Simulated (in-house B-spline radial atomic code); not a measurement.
Fm V (Fm4+): [Xe] 4f14 5d10 5f11 6s2 (6p1/2)1 (6p3/2)4 (with a hole in an inner shell)

Computed with an all-electron radial atomic-structure program (B-spline basis): Dirac-Hartree-Fock, average of the jj configuration, Fermi nucleus of rms radius 5.88517 fm.

Screening seen three ways: the hydrogenic charge with the same mean radius, Z_r = [3n² - l(l+1)]/(2<r>), the one with the same energy, Z_e = n√(-2ε), and Slater's rules. Values are occupation-weighted means over j. An effective charge above Z reflects the relativistic contraction of the inner shells.

| shell | electrons | ε (eV) | <r> (bohr) | Z_r | Z_e | Slater |
| --- | --- | --- | --- | --- | --- | --- |
| 1s | 2 | -143080 | 0.01201 | 124.95 | 102.55 | 99.70 |
| 2s | 2 | -27851 | 0.04946 | 121.30 | 90.49 | 95.85 |
| 2p | 6 | -23015 | 0.04713 | 106.09 | 82.26 | 95.85 |
| 3s | 2 | -7339.8 | 0.1293 | 104.41 | 69.68 | 88.75 |
| 3p | 6 | -5985.1 | 0.1344 | 93.01 | 62.92 | 88.75 |
| 3d | 10 | -4702 | 0.1248 | 84.16 | 55.77 | 78.85 |
| 4s | 2 | -2040.1 | 0.279 | 86.02 | 48.98 | 72.25 |
| 4p | 6 | -1586.1 | 0.3011 | 76.38 | 43.19 | 72.25 |
| 4d | 10 | -1104.3 | 0.3141 | 66.86 | 36.04 | 60.85 |
| 4f | 14 | -652.94 | 0.3046 | 59.09 | 27.71 | 49.45 |
| 5s | 2 | -521.03 | 0.5714 | 65.63 | 30.94 | 42.35 |
| 5p | 6 | -371.36 | 0.6411 | 56.94 | 26.12 | 42.35 |
| 5d | 10 | -204.01 | 0.7464 | 46.22 | 19.36 | 28.85 |
| 6s | 2 | -114.54 | 1.248 | 43.27 | 17.41 | 13.25 |
| 6p | 5 | -72.95 | 1.534 | 34.54 | 13.89 | 13.25 |
| 5f | 11 | -58.135 | 1.028 | 30.65 | 10.34 | 18.50 |

The least bound orbital is 5f7/2 at -57.34 eV, while the most diffuse is 6p3/2 (<r> = 1.579 bohr against 1.04 bohr): energy order and size order differ.

For the 1s electron the small component carries 15.5 % of the norm, the zero-frequency Breit interaction raises the level by 687.5 eV, self-energy by 496.5 eV, and vacuum polarisation lowers it by 141.1 eV.

The run behind this needed 1.1 s (wall time) on one thread (processor not recorded).
